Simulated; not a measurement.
Gas-phase reaction R1 → P1 + P2, each structure at its B3LYP-D3(BJ)/def2-SVP stationary point, reached from a drawn start (curvature not checked).
P1: H atom, charge 0, multiplicity 2.
R1: C5H14O2Si (SMILES CCO[SiH](C)OCC), charge 0, multiplicity 1.
P2: C5H13O2Si (SMILES CCO[Si](C)OCC), charge 0, multiplicity 2.

P less R. No zero-point or thermal terms; singlets are restricted closed shells; open shells are unrestricted. One arrangement of each flexible species, with no search for the lowest.

Correlated levels freeze the cores. CBS: X⁻³ extrapolation of the correlation energy, Hartree–Fock from the larger set.

The values were computed with an electronic-structure code (Gaussian basis) for Hartree–Fock, density functionals and correlated methods. All values are computed, each at the level named.

PBE/def2-TZVPP gives 3.963 eV for the reaction energy.

How do the other levels lie against it? Give each less PBE: r2SCAN/def2-TZVPP, PBE0/def2-TZVPP, wB97M-V/def2-TZVPP, MP2/CBS(cc-pV(T+d)Z, cc-pV(Q+d)Z), MP2/CBS(cc-pV(T+d)Z, cc-pV(Q+d)Z) + ΔCCSD(T)/cc-pV(D+d)Z.

r2SCAN/def2-TZVPP 0.116; PBE0/def2-TZVPP 0.111; wB97M-V/def2-TZVPP 0.389; MP2/CBS(cc-pV(T+d)Z, cc-pV(Q+d)Z) 0.294; MP2/CBS(cc-pV(T+d)Z, cc-pV(Q+d)Z) + ΔCCSD(T)/cc-pV(D+d)Z 0.400 eV. 5 of 5 lie above PBE; the widest gap is to MP2/CBS(cc-pV(T+d)Z, cc-pV(Q+d)Z) + ΔCCSD(T)/cc-pV(D+d)Z.

The program is an electronic-structure code.
